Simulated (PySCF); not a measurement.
Job file and geometry (Å, from GFN2-xTB) of an NMR shielding run on `C=C(C)[CH2][Al]([CH3])[AsH2]`, C$_{5}$H$_{12}$AlAs, GIAO PBE0/pcSseg-1 NMR shielding, non-relativistic, gas phase (PySCF); density fitting, a coarse starting grid and PySCF grid level 2 are the driver's defaults:

```
$ OMP_NUM_THREADS=1 python probes_run.py task.json out

{"job": {"kind": "nmr", "xc": "PBE0", "basis": "pcSseg-1"}, "charge": 0, "multiplicity": 1}
C     -2.178610    -0.222281     0.899349
C     -1.505054     0.036499    -0.216110
C     -1.543136    -0.887357    -1.395315
C     -0.595866     1.202622    -0.382070
Al     1.257631     0.392975    -0.363967
C      1.587534    -1.081424     0.932904
As     2.911970     1.336399    -1.857898
H     -2.147414     0.441634     1.746737
H     -2.793542    -1.100624     1.002939
H     -1.990145    -0.394168    -2.258190
H     -2.104398    -1.793054    -1.180297
H     -0.514437    -1.161471    -1.667963
H     -0.774255     1.684379    -1.357027
H     -0.799996     1.956147     0.387375
H      1.337243    -0.782749     1.958307
H      0.970167    -1.962952     0.723390
H      2.630313    -1.423677     0.952118
H      3.816127     1.138225    -0.658673
H      2.426065     2.630126    -1.227578
```

**Question.** What does the program print?

**Answer.** 
```
coarse grid: 69248 points
cycle   1  E = -2675.0629967748  dE = -4.286e-01  |g| = 8.432e-01  |ddm| = 3.880e+00
cycle   2  E = -2675.0419563389  dE =  2.104e-02  |g| = 7.456e-01  |ddm| = 1.136e+00
cycle   3  E = -2675.1531330424  dE = -1.112e-01  |g| = 1.209e-01  |ddm| = 7.750e-01
cycle   4  E = -2675.1571097984  dE = -3.977e-03  |g| = 2.640e-02  |ddm| = 1.734e-01
cycle   5  E = -2675.1573140112  dE = -2.042e-04  |g| = 8.165e-03  |ddm| = 4.139e-02
cycle   6  E = -2675.1573302183  dE = -1.621e-05  |g| = 1.170e-03  |ddm| = 9.107e-03
cycle   7  E = -2675.1573304051  dE = -1.868e-07  |g| = 4.225e-04  |ddm| = 1.403e-03
final grid: 145472 points
cycle   8  E = -2675.1573764620  dE = -1.321e-07  |g| = 5.151e-04  |ddm| = 2.993e-03
cycle   9  E = -2675.1573764205  dE =  4.155e-08  |g| = 6.725e-04  |ddm| = 1.128e-03
cycle  10  E = -2675.1573765164  dE = -9.599e-08  |g| = 1.022e-04  |ddm| = 6.221e-04
cycle  11  E = -2675.1573765190  dE = -2.556e-09  |g| = 1.280e-05  |ddm| = 1.043e-04
cycle  12  E = -2675.1573765190  dE = -4.002e-11  |g| = 5.140e-06  |ddm| = 2.040e-05
converged SCF energy = -2675.1573765190

GIAO shielding tensors (ppm)
atom      isotropic    diamagn.    paramagn.     s11        s22        s33       span
  0 C       74.615     253.224    -178.608    -24.874    105.692    143.028    167.901
  1 C       34.319     263.921    -229.601    -87.493     26.784    163.667    251.160
  2 C      154.536     248.864     -94.328    135.314    145.974    182.321     47.007
  3 C      148.222     252.543    -104.321    123.422    141.247    179.996     56.573
  4 Al     229.800     798.172    -568.372    134.085    220.705    334.610    200.525
  5 C      189.872     253.059     -63.186    178.937    193.688    196.991     18.054
  6 As    2011.204    2881.635    -870.431   1843.357   2037.213   2153.043    309.687
  7 H       26.838      32.909      -6.072     23.440     25.616     31.457      8.016
  8 H       26.797      31.657      -4.859     23.447     25.730     31.215      7.767
  9 H       29.496      29.069       0.427     26.285     27.489     34.714      8.428
 10 H       29.634      30.755      -1.121     26.058     27.681     35.164      9.106
 11 H       30.738      32.275      -1.537     27.226     31.435     33.554      6.328
 12 H       29.724      32.482      -2.759     26.919     29.271     32.980      6.061
 13 H       29.584      33.349      -3.764     25.869     29.049     33.834      7.965
 14 H       31.436      31.902      -0.466     26.835     29.190     38.283     11.448
 15 H       31.393      32.341      -0.948     26.376     29.903     37.900     11.524
 16 H       31.427      29.889       1.538     26.841     29.542     37.898     11.057
 17 H       30.364      29.445       0.919     23.448     25.237     42.408     18.960
 18 H       30.585      30.119       0.466     23.734     25.598     42.422     18.687
```

Relativistic effects, spin–orbit coupling among them, are left out; they matter for As and for the light atoms bonded to it.

Size and cost of the density-fitted run: 210 basis functions, 41 s wall time on 1 thread of an Arm Neoverse V2, shared host; peak memory 0.96 GiB.
